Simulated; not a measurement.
`B[N]([GeH3])CC` + `[SH][GeH3]` → `[GeH3][S][GeH3]` + `BNCC` at 500 K and 1 bar (ligand exchange at a Ge–N bond).

Calculated with an electronic-structure code (gas phase, PBE0-D4/def2-TZVP geometries, no zero-point term in ΔE). CCSD(T)/CBS adds triple-zeta CCSD(T) − MP2 to the extrapolated MP2 energy (def2 sets, frozen cores). For Ge outer-core shells are correlated without core-valence functions, which leaves a few kJ/mol of doubt a bond. Scalar relativity is left out up to krypton. One conformer a species, not always the lowest.

| species | CCSD(T)/CBS energy (Eh) | H − E (kJ/mol) | S (J/(mol·K)) |
| --- | --- | --- | --- |
| `B[N]([GeH3])CC` | -2237.76001 | 365.0 | 444.2 |
| `[SH][GeH3]` | -2476.30083 | 114.8 | 326.3 |
| `[GeH3][S][GeH3]` | -4553.63258 | 172.9 | 419.7 |
| `BNCC` | -160.44809 | 315.3 | 355.2 |

H − E and S are ideal-gas, rigid-rotor, harmonic terms from PBE0-D4/def2-TZVP, for one conformer and one mirror image of each species. 1 Eh = 2625.50 kJ/mol, R = 8.31446 J/(mol·K).

Q: By hand: ΔE, ΔH, ΔS and ΔG.

A: ΔE = (-4553.63258) + (-160.44809) − (-2237.76001) − (-2476.30083) = -0.01983 Eh = -52.1 kJ/mol. Δ(H − E) = 172.9 + 315.3 − 365.0 − 114.8 = 8.4, so ΔH = -43.7 kJ/mol. ΔS = 419.7 + 355.2 − 444.2 − 326.3 = 4.4 J/(mol·K). ΔG = -43.7 − 500 × (4.4)/1000 = -45.9 kJ/mol.

Q: By hand: the equilibrium constant, and the temperature at which ΔG would vanish if ΔH and ΔS stayed fixed.

A: log₁₀ K = −ΔG/(RT ln 10) = 4.8. ΔH and −TΔS have one sign here, so there is no such temperature. One of them is within its doubt of zero, so this could turn.

The number of gas molecules stays the same, so ΔS is small and ΔH decides. A doubt of 5 kJ/mol in ΔE shifts log₁₀ K by 0.5 here. Other conformers and mirror images would add mixing entropy, several J/(mol·K) or more a flexible species. Modes under 60 cm⁻¹, often nearly free rotors, make the harmonic entropy too high. These are equilibria of isolated gas molecules and say nothing of rates. Largest T1 diagnostic: 0.012 (customary marks: 0.02 for closed shells, 0.045 for open ones).

Wall-clock times of runs on species here (6 to 15 atoms): PBE0-D4/def2-TZVP relaxation (4 runs), 8.5 to 28 s each on 2 to 4 threads, plus one NVIDIA H100 GPU for one of the runs; PBE0-D4/def2-TZVP vibrational analysis (4 runs), 33 s to 2.9 min each on 2 to 4 threads, plus one NVIDIA H100 GPU for one of the runs. They ran on AMD EPYC 7R13 or Arm Neoverse V1 (where recorded). Some hosts and some GPUs were shared, so the times are rough. The program was a development build.
